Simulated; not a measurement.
The same path of C₂H₈AlN (12 atoms, charge 0, multiplicity 1) was run twice with different band settings. Made: Al2–N4. The coordinate that changes most is the dihedral H10–C3–N4–H11.

Theory: RKS r2SCAN/STO-3G.

Relaxed end points:

```xyz
12
Properties=species:S:1:pos:R:3
C -1.386 1.710 -0.202
Al -0.726 -0.076 -0.040
C 1.171 -0.406 0.109
N 1.687 -1.854 0.231
H -1.975 1.840 -1.118
H -2.057 1.967 0.628
H -0.595 2.468 -0.219
H -1.670 -1.246 -0.025
H 1.707 0.025 -0.757
H 1.588 0.129 0.983
H 1.222 -2.354 -0.588
H 1.110 -2.258 1.032
```

```xyz
12
Properties=species:S:1:pos:R:3
C -1.353 1.243 -0.464
Al -0.679 -0.322 0.411
C 1.140 -0.326 0.952
N 0.914 -0.966 -0.474
H -2.011 1.000 -1.308
H -1.945 1.871 0.213
H -0.556 1.883 -0.861
H -1.546 -1.466 0.842
H 1.826 0.526 0.846
H 1.596 -1.082 1.606
H 1.243 -1.962 -0.512
H 1.447 -0.453 -1.218
```

Common settings: movable images 7; climbing image yes; spring 5.0 eV/Å²; optimiser quadratic models (default); start path IDPP; iteration limit 60; end points relaxed.

| run | force threshold |
| --- | --- |
| 1 | 0.03 eV/Å |
| 2 | 0.2 eV/Å |

(1) What does each run give, and how far can it be trusted?

Results:

(1) Run 1: converged after 13 iterations, highest image 0.072 eV above the first end. A vibrational analysis at the climbing image gives one clearly imaginary mode, 271i cm⁻¹: a first-order saddle point.
Run 2: converged after 4 iterations, highest image 0.098 eV above the first end. The threshold of 0.2 eV/Å is loose, so the images may lie well off the minimum-energy path. The order of the point at the top wasn't checked.
Limits of this set-up: minimal basis.

Wall times: r2SCAN/STO-3G relaxation (2 runs, 12 atoms), 66 to 96 s each; r2SCAN/STO-3G vibrational analysis, 2.7 min; r2SCAN/STO-3G path search (2 runs, 12 atoms), 1.9 to 4.9 min each. They ran on one thread of Intel Xeon at 2.7 GHz. Launch command: `dft run input.yaml --threads 1 --pin off --max-ram 2048MiB --backend cpu --events-out ev --progress --plain --runs-dir out`. This isn't a like-for-like benchmark. The hosts were shared with other jobs. The program was a development build.
